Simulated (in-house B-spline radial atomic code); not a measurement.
Spin-orbit splittings of orbital energies (j = l + 1/2 less j = l - 1/2) and ratios of mean radii (lower j over upper j) along the 85-electron series, configuration [Xe] 4f14 5d10 6s2 6p5. Computed with a B-spline radial code for spherical atoms: Dirac-Hartree-Fock, average of the configuration, finite nuclei.

```
 ion   Z  splitting of 5p (eV)  radius ratio of 5p  splitting of 4d (eV)  radius ratio of 4d  splitting of 4f (eV)  radius ratio of 4f
  At  85                30.629             0.91237                28.306             0.97376                6.6826             0.98635
 Rn+  86                33.536             0.91157                30.186              0.9733                7.2287             0.98622
Fr2+  87                36.667              0.9107                32.163             0.97284                7.8068             0.98608
Ra3+  88                40.032             0.90976                34.241             0.97237                8.4181             0.98592
Ac4+  89                43.644             0.90874                36.425             0.97189                9.0637             0.98575
Th5+  90                47.513             0.90766                38.716              0.9714                9.7451             0.98556
Pa6+  91                51.654              0.9065                 41.12              0.9709                10.463             0.98537
 U7+  92                56.078             0.90527                 43.64              0.9704                 11.22             0.98517
```

Q: With what power of Z does the column «splitting of 4f (eV)» change over this range?

A: A fit of the logarithm of its size against log Z from Z = 85 to 92 has slope 6.55. An unscreened hydrogenic electron would give 4 at low Z; screening and relativity both raise the apparent power.

Cost: 8 timed runs behind this took 1.3 to 2.1 s of wall time each (median 1.7 s), on one thread (processor not recorded).
